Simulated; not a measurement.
One reagent, a row of partners

Four-centre ligand exchange: CH₄ meets different compounds of B. Each row is one chosen step, not always the lowest open to these reactants.

Gas-phase electronic energies, without zero-point energy, by CCSD(T) at an estimated basis limit (MP2 extrapolated from triple and quadruple zeta, plus CCSD(T) − MP2 in triple zeta); the program, def2-TZVPP and QZVPP, frozen cores, on PBE0-D4/def2-TZVP structures. Extrapolation: Hartree–Fock as exp(−7.88 √X), correlation as X^−2.97. All energies, in eV, count from the separated reactants, without counterpoise correction; the start and end structures are the complexes reached by relaxing down from the saddle, and deeper ones may exist. Brackets give SMILES, or, where every atom is bracketed, only which atoms are joined. Steps whose reference was doubtful or whose search ended elsewhere are left out.

| reactants | products | broken | formed | start structure | saddle | end structure | saddle by PBE0-D4/TZ |
| --- | --- | --- | --- | --- | --- | --- | --- |
| C₂H₇B ([BH2][CH2][CH3]) + CH₄ | CH₅B ([BH2][CH3]) + C₂H₆ (CC) | B–C, C–H | B–C, C–H | -0.072 | 1.377 | -0.087 | 1.114 |
| BH₂ClO₂ ([OH][B]([OH])[Cl]) + CH₄ | CH₅BO₂ ([CH3][B]([OH])[OH]) + HCl | B–Cl, C–H | B–C, Cl–H | -0.053 | ? | 0.604 | 2.218 |
| BH₃S ([BH2][SH]) + CH₄ | CH₅B ([BH2][CH3]) + H₂S, still joined by a dative B–S bond | B–S, C–H | B–C, H–S | -0.040 | 1.721 | 0.656 | 1.441 |
| BNH₄O₂ ([NH2][B]([OH])[OH]) + CH₄ | CH₅BO₂ ([CH3][B]([OH])[OH]) + NH₃, still joined by a dative B–N bond | B–N, C–H | B–C, H–N | -0.071 | 2.826 | 0.845 | 2.588 |
| BH₃O ([BH2][OH]) + CH₄ | CH₅B ([BH2][CH3]) + H₂O, still joined by a dative B–O bond | B–O, C–H | B–C, H–O | -0.039 | 2.261 | 1.028 | 1.994 |
| BCl₂F ([F][B]([Cl])[Cl]) + CH₄ | CH₃BCl₂ ([CH3][B]([Cl])[Cl]) + HF | B–F, C–H | B–C, F–H | -0.062 | 2.537 | 1.088 | 2.324 |

Question: Fit a straight line of the saddle against the PBE0-D4 saddle to the 5 complete rows, and use it to predict the missing value.

Answer: Means: x̄ = 1.892, ȳ = 2.144. Σ(x − x̄)(y − ȳ) = 1.444 and Σ(x − x̄)² = 1.49, so the slope is 0.969 (correlation 1.00). For x = 2.218: y = 2.144 + 0.969 × (2.218 − (1.892)) = 2.460 eV. The calculation gives 2.455 eV, so the line misses by 0.005 eV.

Above its own start structure that saddle lies 2.508 eV.

Question: How do the PBE0-D4 saddles lie against the coupled-cluster estimate?

Answer: All lower, by 0.213 to 0.280 eV.

T1 diagnostic: at most 0.015.

For scale, one of the runs: CCSD(T)/def2-TZVPP, 278 basis functions, launched by `dft run in.yaml --threads 4 --pin off --events-out ev --progress --plain --max-ram 9574MiB`. Time: 3.1 min of wall clock on 4 CPU threads of an Arm Neoverse V1; the host was shared. Peak host memory: 8.1 GiB.
